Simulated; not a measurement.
The numbers below are computed, except where a source is named.
All-electron atom: Th4+ in [Xe] 4f14 5d10 6s1 6p6 7s1 (not the ground configuration). Level of theory: Dirac Kohn-Sham, Wu-Cohen GGA, spin-unpolarised, spherical densities, point nucleus (a radial shooting solver on a logarithmic mesh with Libxc functionals).

Normalised radial functions P(r) = r R(r) (large component), r in bohr:

r,6d5/2,7s1/2
0.0006514,0.0000,0.0239
0.0007645,0.0000,0.0266
0.00089,0.0000,0.0294
0.001036,0.0000,0.0325
0.001216,0.0000,0.0359
0.001415,0.0000,0.0393
0.001648,0.0000,0.0429
0.001934,0.0000,0.0468
0.002251,0.0001,0.0505
0.002621,0.0001,0.0542
0.003051,0.0001,0.0576
0.00358,0.0002,0.0608
0.004168,0.0003,0.0632
0.004852,0.0004,0.0646
0.005694,0.0007,0.0647
0.006629,0.0011,0.0631
0.007717,0.0016,0.0593
0.009056,0.0025,0.0525
0.01054,0.0037,0.0430
0.01227,0.0054,0.0302
0.0144,0.0082,0.0131
0.01677,0.0119,-0.0063
0.01952,0.0171,-0.0280
0.02291,0.0248,-0.0517
0.02667,0.0347,-0.0727
0.03104,0.0477,-0.0891
0.03643,0.0651,-0.0975
0.04241,0.0853,-0.0933
0.04937,0.1084,-0.0744
0.05794,0.1342,-0.0378
0.06745,0.1570,0.0099
0.07853,0.1736,0.0630
0.09142,0.1782,0.1097
0.1073,0.1629,0.1364
0.1249,0.1239,0.1270
0.1454,0.0594,0.0779
0.1706,-0.0309,-0.0091
0.1986,-0.1245,-0.1025
0.2312,-0.2052,-0.1732
0.2714,-0.2501,-0.1875
0.3159,-0.2340,-0.1265
0.3678,-0.1526,-0.0036
0.4316,-0.0078,0.1478
0.5024,0.1559,0.2528
0.5849,0.3025,0.2677
0.6864,0.3903,0.1636
0.7991,0.3768,-0.0239
0.9302,0.2593,-0.2325
1.092,0.0427,-0.3866
1.271,-0.2102,-0.4035
1.479,-0.4575,-0.2707
1.736,-0.6580,-0.0018
2.021,-0.7542,0.3002
2.353,-0.7462,0.5560
2.739,-0.6482,0.6938
3.215,-0.4866,0.6839
3.742,-0.3221,0.5562
4.357,-0.1842,0.3799
5.112,-0.0858,0.2092
5.952,-0.0339,0.0959
6.929,-0.0107,0.0347
8.131,-0.0024,0.0090
9.466,-0.0004,0.0018

6d5/2 (empty): eigenvalue -33.952 eV, 3 radial nodes at r = 0.162, 0.435, 1.12 bohr, <r> = 2.38 bohr, 90 % of the charge inside 3.42 bohr. 7s1/2: eigenvalue -31.196 eV, 6 radial nodes at r = 0.0160, 0.0655, 0.168, 0.369, 0.785, 1.74 bohr, <r> = 3.07 bohr, 90 % of the charge inside 4.28 bohr.

The calculation behind this took 0.19 s on one thread (processor not recorded).
